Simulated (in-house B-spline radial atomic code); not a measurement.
Successive ionisation energies of nobelium; each step leads to the configuration of the next row (after the last: [Xe] 4f14 5d3/2(1)). Dirac energy differences include first-order Breit, QED and recoil terms. NIST's values go from ground level to ground level; the uncertainty of those that are theory runs from under 0.1 % in few-electron ions to several per cent in heavy many-electron ones. Computed with a radial B-spline atomic code at the basis-set limit: Dirac-Hartree-Fock, jj configuration that fills j = l - 1/2 first, finite nuclei.

A number in brackets counts the electrons of a j subshell.

| ion | configuration | ionisation energy (eV) | tabulated value (eV) | tabulated kind | computed minus tabulated (eV) | highest orbital | largest mean radius (bohr) |
| --- | --- | --- | --- | --- | --- | --- | --- |
| No25+ | [Xe] 4f14 5d3/2(4) 5d5/2(5) | 735.2 | 734 | tabulated theory | 1.2 | 5d5/2 | 0.6573 |
| No26+ | [Xe] 4f14 5d3/2(4) 5d5/2(4) | 769.4 | 768 | tabulated theory | 1.4 | 5d5/2 | 0.65223 |
| No27+ | [Xe] 4f14 5d3/2(4) 5d5/2(3) | 804.0 | 805 | tabulated theory | -1.0 | 5d5/2 | 0.64728 |
| No28+ | [Xe] 4f14 5d3/2(4) 5d5/2(2) | 839.0 | 840 | tabulated theory | -1.0 | 5d5/2 | 0.64242 |
| No29+ | [Xe] 4f14 5d3/2(4) 5d5/2(1) | ? | ? | tabulated theory | ? | ? | ? |
| No30+ | [Xe] 4f14 5d3/2(4) | ? | ? | tabulated theory | ? | ? | ? |
| No31+ | [Xe] 4f14 5d3/2(3) | 970.6 | 969 | tabulated theory | 1.6 | 5d3/2 | 0.61168 |
| No32+ | [Xe] 4f14 5d3/2(2) | 1007.9 | 1010 | tabulated theory | -2.1 | 5d3/2 | 0.60738 |

(1) Fill in the row of No29+.

(2) Fill in the row of No30+.

Results:

(1) ionisation energy (eV): 874.4; tabulated value (eV): 875; computed minus tabulated (eV): -0.6; highest orbital: 5d5/2; largest mean radius (bohr): 0.63767.

(2) ionisation energy (eV): 933.8; tabulated value (eV): 934; computed minus tabulated (eV): -0.2; highest orbital: 5d3/2; largest mean radius (bohr): 0.61647.

Cost: 9 timed runs behind this needed 0.72 to 1.2 s of wall time each (median 1 s), on one thread (processor not recorded).
